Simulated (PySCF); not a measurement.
The 33-electron isoelectronic series, spin-free X2C

Calculated with PySCF 2.14 from differences of total energies of unrestricted determinants, without spin-orbit coupling. Each ion has its own even-tempered basis scaled to its charge (18s14p7d4f4g for the first); frozen: [Ne]. Ionisation energies in eV.

| ion | configuration | UHF | LDA | PBE | PBE0 | r2SCAN | MP2 (outer shells) | NIST (with spin-orbit, Breit and QED) |
| --- | --- | --- | --- | --- | --- | --- | --- | --- |
| U⁵⁹⁺ | [Ar] 3d10 4s2 4p3 (4S) | 3928.2 | 3929.4 | 3928.8 | 3929.0 | 3930.0 | 3929.5 | 3827 ± 7 (t) |
| Pu⁶¹⁺ | [Ar] 3d10 4s2 4p3 (4S) | 4181.0 | 4182.1 | 4181.5 | 4181.8 | 4182.8 | 4182.2 | 4068 ± 12 (t) |
| Am⁶²⁺ | [Ar] 3d10 4s2 4p3 (4S) | 4309.6 | 4310.7 | 4310.1 | 4310.4 | 4311.4 | 4310.9 | 4191 ± 15 (t) |
| Cm⁶³⁺ | [Ar] 3d10 4s2 4p3 (4S) | 4442.1 | 4443.2 | 4442.6 | 4442.9 | 4443.9 | 4443.4 | 4317 ± 19 (t) |
| Bk⁶⁴⁺ | [Ar] 3d10 4s2 4p3 (4S) | 4575.6 | 4576.7 | 4576.1 | 4576.4 | 4577.4 | 4576.9 | 4445 ± 24 (t) |
| Cf⁶⁵⁺ | [Ar] 3d10 4s2 4p3 (4S) | 4710.7 | 4711.7 | 4711.2 | 4711.4 | 4712.5 | 4712.0 | 4570 ± 30 (t) |
| Es⁶⁶⁺ | [Ar] 3d10 4s2 4p3 (4S) | 4849.8 | 4850.8 | 4850.3 | 4850.6 | 4851.6 | 4851.1 | 4700 ± 40 (t) |
| Fm⁶⁷⁺ | [Ar] 3d10 4s2 4p3 (4S) | 4990.0 | 4991.0 | 4990.4 | 4990.7 | 4991.8 | 4991.3 | 4840 ± 40 (t) |
| Md⁶⁸⁺ | [Ar] 3d10 4s2 4p3 (4S) | 5133.6 | 5134.6 | 5134.1 | 5134.3 | 5135.4 | 5134.9 | 4970 ± 50 (t) |

(1) Interpolate the row of Np⁶⁰⁺.

Each ion has its own basis, so a series isn't perfectly smooth.

NIST values marked (s) are semi-empirical, (t) theoretical. Open shells are high-spin determinants of the terms that Hund's rules give; for the heavier ions, far from LS coupling, these are not the ground levels.

Spin-orbit coupling of the open shells is absent from the calculated values and included in NIST's; it grows fast with Z.

Answers

(1) configuration [Ar] 3d10 4s2 4p3 (4S); UHF 4052.7; LDA 4053.8; PBE 4053.2; PBE0 4053.5; r2SCAN 4054.4; MP2 (outer shells) 4053.9; NIST (with spin-orbit, Breit and QED) 3947 ± 10 (t).
